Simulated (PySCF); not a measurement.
C$_{3}$H$_{7}$O$_{2}$, charge -1, singlet, geometry from GFN2-xTB (a state made from the parent by changing its charge); CASSCF(8,6)/6-31G (PySCF).

PySCF was given this input:
```python
from pyscf import gto, scf, mcscf
import numpy

mol = gto.M(
    atom='''
C     1.97628849    0.38285063    0.07202728
O     1.18116538   -0.60116278   -0.51467359
C    -0.19295571   -0.21510884   -0.66658142
C    -1.03185240    0.04360216    0.63937641
O    -2.29538481    0.23835527    0.39959092
H     1.88960143    1.34006245   -0.46507312
H     1.71507082    0.55678391    1.12247202
H     3.01058679    0.03149033    0.01405842
H    -0.65575453   -1.04622271   -1.20329190
H    -0.24720772    0.68298554   -1.30235217
H    -0.79532470   -0.85559656    1.31586402
H    -0.51209874    0.92489343    1.17005063
''',
    basis='6-31g',
    charge=-1,
    verbose=4,
)

mf = scf.RHF(mol)
mf.kernel()
mc = mcscf.CASSCF(mf, 6, 8)
mc.fix_spin_(ss=0.0)
mc.kernel()
occ = numpy.linalg.eigvalsh(mc.fcisolver.make_rdm1(mc.ci, mc.ncas, mc.nelecas))[::-1]
ss = mc.fcisolver.spin_square(mc.ci, mc.ncas, mc.nelecas)[0]
print('natural occupations', occ.round(4), ' <S^2>', round(ss, 4))
```

It wrote (shortened):

```
PySCF version 2.14.0

[INPUT] verbose = 4
[INPUT] num. atoms = 12
[INPUT] num. electrons = 42
[INPUT] charge = -1
[INPUT] spin (= nelec alpha-beta = 2S) = 0
[INPUT] symmetry False subgroup None
[INPUT] Mole.unit = angstrom
[INPUT] Symbol           X                Y                Z      unit          X                Y                Z       unit  Magmom
[...]
nuclear repulsion = 181.277545341082
number of shells = 39
number of NR pGTOs = 138
number of NR cGTOs = 59
basis = 6-31g
ecp = {}

******** <class 'pyscf.scf.hf.RHF'> ********
method = RHF
initial guess = minao
damping factor = 0
level_shift factor = 0
DIIS = <class 'pyscf.scf.diis.CDIIS'>
diis_start_cycle = 1
diis_space = 8
diis_damp = 0
SCF conv_tol = 1e-09
SCF conv_tol_grad = None
SCF max_cycles = 50
direct_scf = True
direct_scf_tol = 1e-13
Set gradient conv threshold to 3.16228e-05
Initial guess from minao.
init E= -267.839084440118
[...]
cycle= 1 E= -267.024520135874  delta_E= 0.815  |g|= 0.851  |ddm|= 3.03
[...]
cycle= 2 E= -267.122621706075  delta_E= -0.0981  |g|= 0.596  |ddm|= 1.78
[...]
cycle= 3 E= -267.190932478412  delta_E= -0.0683  |g|= 0.0514  |ddm|= 0.736
[...]
cycle= 4 E= -267.191959117474  delta_E= -0.00103  |g|= 0.0179  |ddm|= 0.0929
[...]
cycle= 5 E= -267.192050747641  delta_E= -9.16e-05  |g|= 0.00573  |ddm|= 0.0253
[...]
cycle= 6 E= -267.192066679874  delta_E= -1.59e-05  |g|= 0.00177  |ddm|= 0.0152
[...]
cycle= 7 E= -267.192068295423  delta_E= -1.62e-06  |g|= 0.00048  |ddm|= 0.00519
[...]
cycle= 8 E= -267.19206843025  delta_E= -1.35e-07  |g|= 7.84e-05  |ddm|= 0.00157
[...]
cycle= 9 E= -267.192068434918  delta_E= -4.67e-09  |g|= 2.1e-05  |ddm|= 0.000333
[...]
cycle= 10 E= -267.19206843516  delta_E= -2.42e-10  |g|= 7.31e-06  |ddm|= 6.18e-05
[...]
Extra cycle  E= -267.192068435189  delta_E= -2.97e-11  |g|= 3.28e-06  |ddm|= 2.02e-05
converged SCF energy = -267.192068435189

******** <class 'pyscf.mcscf.mc1step.CASSCF'> ********
CAS (4e+4e, 6o), ncore = 17, nvir = 36
max_cycle_macro = 50
max_cycle_micro = 4
conv_tol = 1e-07
conv_tol_grad = None
orbital rotation max_stepsize = 0.02
orbital rotation threshold for CI restart = 0.01
augmented hessian ah_max_cycle = 30
augmented hessian ah_conv_tol = 1e-12
augmented hessian ah_linear dependence = 1e-14
augmented hessian ah_level shift = 1e-08
augmented hessian ah_start_tol = 2.5
augmented hessian ah_start_cycle = 3
augmented hessian ah_grad_trust_region = 3
kf_trust_region = 3
kf_interval = 4
ci_response_space = 4
ci_grad_trust_region = 3
[...]
CASCI E = -267.192214964472  S^2 = 0.0000000
[...]
macro iter  40 (  7 JK    2 micro), CASSCF E = -267.246442045559  dE = -9.16203973e-04  S^2 = 0.0000000
               |grad[o]|=0.00979  |grad[c]|=0.0238  |ddm|=0.0128  |maxRot[o]|=0.0697
macro iter  41 ( 17 JK    4 micro), CASSCF E = -267.246563598158  dE = -1.21552599e-04  S^2 = 0.0000000
               |grad[o]|=0.00882  |grad[c]|=0.0279  |ddm|=0.00478  |maxRot[o]|=0.118
macro iter  42 (  7 JK    2 micro), CASSCF E = -267.246725129169  dE = -1.61531011e-04  S^2 = 0.0000000
               |grad[o]|=0.00963  |grad[c]|=0.0654  |ddm|=0.00437  |maxRot[o]|=0.0672
macro iter  43 (  7 JK    2 micro), CASSCF E = -267.246822664981  dE = -9.75358113e-05  S^2 = 0.0000000
               |grad[o]|=0.00505  |grad[c]|=0.0134  |ddm|=0.00302  |maxRot[o]|=0.0617
macro iter  44 (  7 JK    2 micro), CASSCF E = -267.246896198665  dE = -7.35336839e-05  S^2 = 0.0000000
               |grad[o]|=0.00371  |grad[c]|=0.0022  |ddm|=0.00324  |maxRot[o]|=0.0697
macro iter  45 ( 17 JK    4 micro), CASSCF E = -267.246754202683  dE =  1.41995981e-04  S^2 = 0.0000000
               |grad[o]|=0.00391  |grad[c]|=0.00652  |ddm|=0.0035  |maxRot[o]|=0.0821
macro iter  46 ( 21 JK    4 micro), CASSCF E = -267.246769392193  dE = -1.51895097e-05  S^2 = 0.0000000
               |grad[o]|=0.00766  |grad[c]|=0.00147  |ddm|=0.000284  |maxRot[o]|=0.0197
macro iter  47 (  7 JK    2 micro), CASSCF E = -267.246824907403  dE = -5.55152096e-05  S^2 = 0.0000000
               |grad[o]|=0.00522  |grad[c]|=0.000998  |ddm|=0.00106  |maxRot[o]|=0.0383
macro iter  48 (  7 JK    2 micro), CASSCF E = -267.246893251930  dE = -6.83445279e-05  S^2 = 0.0000000
               |grad[o]|=0.0046  |grad[c]|=0.00202  |ddm|=0.00184  |maxRot[o]|=0.0514
macro iter  49 (  7 JK    2 micro), CASSCF E = -267.246964102528  dE = -7.08505973e-05  S^2 = 0.0000000
               |grad[o]|=0.00367  |grad[c]|=0.00856  |ddm|=0.00202  |maxRot[o]|=0.0596
macro iter  50 (  7 JK    2 micro), CASSCF E = -267.247018442687  dE = -5.43401594e-05  S^2 = 0.0000000
               |grad[o]|=0.00243  |grad[c]|=0.0137  |ddm|=0.00148  |maxRot[o]|=0.0646
1-step CASSCF not converged,  50 macro (456 JK 118 micro) steps
CASSCF canonicalization
Density matrix diagonal elements [1.97664235 1.98341163 1.99143358 1.99812045 0.02511563 0.02527636]
CASSCF energy = -267.247018442687
CASCI E = -267.247018442687  E(CI) = -18.9731602479201  S^2 = 0.0000000
natural occupations [1.9998 1.9988 1.9767 1.975  0.0251 0.0246]  <S^2> 0.0
```

The run did not converge; its last values are not results.
